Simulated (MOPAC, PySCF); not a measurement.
C5H4FN, SMILES `c1ncc(F)cc1`, neutral singlet in the gas phase. 

Cartesian coordinates (Å):
SMILES: Fc1cccnc1
```xyz
11

F     -2.2203     1.3154    -0.0840
C     -1.1091     0.5720    -0.0415
C      0.1395     1.1833    -0.0008
C      1.2586     0.3502     0.0424
C      1.0688    -1.0359     0.0423
N     -0.1373    -1.6078     0.0029
C     -1.2116    -0.8208    -0.0385
H      0.2165     2.2723    -0.0033
H      2.2659     0.7709     0.0756
H      1.9310    -1.7108     0.0757
H     -2.2020    -1.2887    -0.0709
```
Charge 0, multiplicity 1.

All levels are single points at this geometry (B3LYP-D3(BJ)/def2-SVP); Pople sets use spherical d functions. Orbital energies aren't observables, and empty levels follow the basis.

TPSSh-D3(BJ)/def2-TZVP in PySCF gives dipole (D) = 1.99.

Q: Estimate the dipole (D) from each of these levels: PBE-D3(BJ)/def2-TZVP in PySCF; B3LYP/3-21G in PySCF; B3LYP/6-311+G** in PySCF; B3LYP/6-31G* in PySCF; BP86/6-31G* in PySCF; M06-2X/6-31G* in PySCF; PBE/6-31G* in PySCF; HF/STO-3G in PySCF; AM1 in MOPAC; PM3 in MOPAC; PM6 in MOPAC; PM7 in MOPAC.

A: 
```
level                          dipole (D)
-----------------------------  ----------
PBE-D3(BJ)/def2-TZVP in PySCF        1.94
B3LYP/3-21G in PySCF                 2.03
B3LYP/6-311+G** in PySCF             2.15
B3LYP/6-31G* in PySCF                1.96
BP86/6-31G* in PySCF                 1.91
M06-2X/6-31G* in PySCF               2.00
PBE/6-31G* in PySCF                  1.89
HF/STO-3G in PySCF                   1.82
AM1 in MOPAC                         1.85
PM3 in MOPAC                         1.84
PM6 in MOPAC                         2.13
PM7 in MOPAC                         2.20
```
